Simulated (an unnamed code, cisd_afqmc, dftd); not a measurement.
System: HBN, charge 0, doublet. Linear H–B–N, with the hydrogen on boron (SMILES [N]=B).
B3LYP-D3(BJ)/def2-TZVP minimum from the unnamed code:
```xyz
3

B      0.0000     0.0000    -0.6130
N      0.0000     0.0000     0.6925
H      0.0000     0.0000    -1.7820
```
Charge 0, spin multiplicity 2.

Property: enthalpy of formation at 298 K (by atomisation, with harmonic B3LYP-D3(BJ) thermal terms and the atoms' measured values of the G2/97 table; no spin-orbit terms), in kcal/mol. Radicals and triplets start from unrestricted determinants; spin-orbit coupling is neglected. Correlated methods leave the cores frozen. Rows without X2C or -DK are non-relativistic. The Monte Carlo rows (phaseless AFQMC, CISD trial, step 0.005/hartree) carry one-sigma bars that omit the constraint's bias. Outlying blocks are dropped, and bars are widened where a walk drifts. Over all cases where full CI ran beside it in this data, AFQMC minus full CI had a median of +0.1 mEh and passed +0.4 mEh in a tenth of the cases. CBS(X,Y): correlation extrapolated as X^-3, Hartree-Fock from the larger set (Q,5: extrapolated as (X+1)exp(-9√X)). A bracket is a step between two methods taken in the basis named. The functionals are non-relativistic, so their misses hold any scalar relativity. Double hybrids freeze cores in their MP2 part. 'core' is core correlation in cc-pwCVTZ, 'X2C' scalar relativity in cc-pVTZ-DK, both at CCSD(T). For partners of very few electrons the exact lower level stands in for a higher one. The UHF reference of HBN (B=[N], doublet) is spin-contaminated (<S^2> up to 0.03 over the pure value in the sets run).

```csv
level,program,enthalpy of formation at 298 K (kcal/mol),difference against the last row
B3LYP-D4/def2-TZVPD,unnamed code + dftd4,83.4,-8.4
PBE0-D3(BJ)/def2-TZVPD,unnamed code + dftd3,87.5,-4.3
B2GP-PLYP-D3(BJ)/def2-TZVPD,unnamed code + dftd3,91.3,-0.5
"CCSD/CBS(cc-pVTZ,cc-pVQZ)",unnamed code,99.1,7.3
CCSDT(Q)/cc-pVQZ,unnamed code,96.3,4.5
AFQMC/CISD/cc-pVDZ,cisd_afqmc,116.7 ± 0.4,24.9
"CCSD(T)/CBS(cc-pVQZ,cc-pV5Z) + [CCSDTQ - CCSD(T)]/cc-pVDZ + core + X2C",unnamed code,91.6,-0.2
"CCSD(T)/CBS(cc-pVQZ,cc-pV5Z) + [CCSDT(Q) - CCSD(T)]/cc-pVQZ + [CCSDTQ - CCSDT(Q)]/cc-pVDZ + core + X2C",unnamed code,91.8,0.0
```
